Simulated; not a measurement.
Isomers of VC4Br2O8²⁻ (doublet), relaxed with PBE-D4/def2-SVP; total energies from the program at RPA@PBE/def2-TZVP.

```csv
isomer,description,energy (Eh)
A,trans-[VBr2(ox)2]2- (VC₄Br₂O₈²⁻),-6843.54865
B,cis-[VBr2(ox)2]2- (VC4Br2O8²⁻),-6843.55421
```

Correlated methods freeze 35 core orbitals; core or outer-core shells of Br, V are correlated, in sets that lack core-valence functions. A multiply charged anion in the gas phase is held together partly by the finite basis.

Q: Work out the relative energies (1 Eh = 2625.5 kJ/mol) and the Boltzmann populations at 500 K from electronic energies alone (R = 8.314 J/mol/K).

A: ΔE: A 14.6, B 0.0 kJ/mol. RT = 4.16 kJ/mol. Factors exp(−ΔE/RT): A 0.0299, B 1; sum 1.030. Populations: A 2.9 %, B 97.1 %. Zero-point energy, vibrational entropy and symmetry numbers are left out and can shift these; an error of 4 kJ/mol changes a ratio by a factor of 2.6. Over the other density-functional and correlated levels in def2 sets, the gap between B and A ranges from 11 to 17 kJ/mol.

Of two timed runs behind this (inputs of 15 atoms), the shorter took 9 s of wall time and the longer 16 s, on one NVIDIA H100 GPU, with 2 threads of AMD EPYC 7R13. The hosts and some GPUs were shared, so the times are rough. The program was a development build.
